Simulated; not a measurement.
A set of 12 reactions (ligand exchange), with CCSD(T)/CBS values in kJ/mol:

```tsv
reaction	ΔE
`CN[SiH2][AsH2]` + `CC(=O)O` → `CC(=O)O[AsH2]` + `CN[SiH3]`	59.6
`[SnH3][GeH]1[CH2][O]1` + H–F → `[F][GeH]1[CH2][O]1` + `[SnH4]`	15.1
`OB(F)N[SiH3]` + `C=C=C(O)Cl` → `C=C=C(Cl)O[SiH3]` + `NB(O)F`	-29.2
`[OH][GeH2][S][GaH2]` + CH₃NH₂ → `C[NH][GeH2][OH]` + `[SH][GaH2]`	70.0
`[CH3][In]([CH3])[SH]` + HCl → `[CH3][In]([SH])[Cl]` + CH₄	-150.7
`C=C[Si](N)(F)Cl` + `O[SiH3]` → `C=C[Si](N)(Cl)O[SiH3]` + H–F	16.4
`CO[SiH2][SiH2]F` + `O[SiH2]S` → `CO[SiH2]S[SiH2]O` + `F[SiH3]`	-100.4
`[SnH3][GeH]1[CH2][O]1` + NH₃ → `[NH2][GeH]1[CH2][O]1` + `[SnH4]`	51.3
`C[N](C)[Zn][OH]` + H₂S → `[OH][Zn][SH]` + `CNC`	-93.9
`C[SiH2][Zn][F]` + `O[SiH2]O` → `C[SiH2]O[SiH2]O` + `[F][ZnH]`	-82.8
`C[B]([InH2])CF` + `CN[SiH3]` → `C[N]([SiH3])[InH2]` + `CBCF`	-39.8
`CN[SiH2][AsH2]` + CH₃NH₂ → `CN[SiH2]NC` + `[AsH3]`	-33.7
```

Program: an electronic-structure code. Geometries: PBE0-D4/def2-TZVP. ΔE: electronic, gas phase. CCSD(T)/CBS is the MP2 limit (def2-TZVPP, def2-QZVPP) plus CCSD(T) − MP2 in def2-TZVPP, frozen cores. This one scheme is used for every species. DFT in def2-TZVPP. B3LYP here is the variant with VWN-RPA as its local correlation; programs differ in this. def2 core potentials past Kr. For As, Ga, Ge, In, Sn outer-core shells are correlated without core-valence functions, which leaves a few kJ/mol of doubt a bond. Scalar relativity is left out up to krypton. One conformer a species, not always the lowest. Close contacts that the SMILES don't draw, and that count in the energies: Ga···O 2.10 Å in `[OH][GeH2][S][GaH2]`.

Problem. Give the mean, mean absolute and largest difference (level minus CCSD(T)/CBS, kJ/mol) for: PBE-D4, B3LYP-D4, ωB97X-V, PBE, r2SCAN, B3LYP, HF/def2-TZVPP, MP2/def2-TZVPP, SCS-MP2/def2-TZVPP, CCSD/def2-TZVPP, CCSD(T)/def2-TZVPP, HF/def2-QZVPP, MP2/def2-QZVPP, MP2/CBS(def2). (Estimate.)

Solution. Computed: 
```tsv
level	mean	mean absolute	largest
PBE-D4	6.2	7.0	21.0
B3LYP-D4	-2.0	5.1	-12.2
ωB97X-V	-2.7	6.6	-24.4
PBE	7.2	9.5	26.2
r2SCAN	0.5	5.3	-17.1
B3LYP	-0.6	8.8	-19.8
HF/def2-TZVPP	-11.7	16.5	-41.5
MP2/def2-TZVPP	-2.1	4.9	-11.7
SCS-MP2/def2-TZVPP	-4.6	6.7	-17.2
CCSD/def2-TZVPP	-2.1	5.8	-16.7
CCSD(T)/def2-TZVPP	-1.4	4.9	-13.3
HF/def2-QZVPP	-12.6	17.3	-43.7
MP2/def2-QZVPP	-1.6	3.1	-12.3
MP2/CBS(def2)	-0.7	3.8	-13.0
```

The largest T1 diagnostic in the set is 0.018, for `[F][ZnH]` (customary mark 0.02).

CCSD(T)/CBS is a level of theory with its own doubt, and the functionals carry their triple-zeta basis error, so these figures describe this set and don't rank the functionals.

Wall times of runs on species here (2 to 15 atoms): PBE-D4/def2-TZVPP single point (42 runs), 0.2 to 6 s each on 2 to 4 threads, plus one NVIDIA H100 GPU for 2 of the runs; wB97X-V/def2-TZVPP single point (42 runs), 0.4 to 13 s each on 2 to 4 threads, plus one NVIDIA H100 GPU for 2 of the runs; MP2/def2-QZVPP single point (30 runs), 4.3 to 42 s each on 2 to 4 threads, plus one NVIDIA H100 GPU for 2 of the runs; PBE0-D4/def2-TZVP vibrational analysis (37 runs), 1.2 s to 4 min each on 2 to 4 threads. They ran on various AMD EPYC, Arm Neoverse and Intel Xeon processors (where recorded). Some hosts and some GPUs were shared, so the times are rough. The program was a development build.
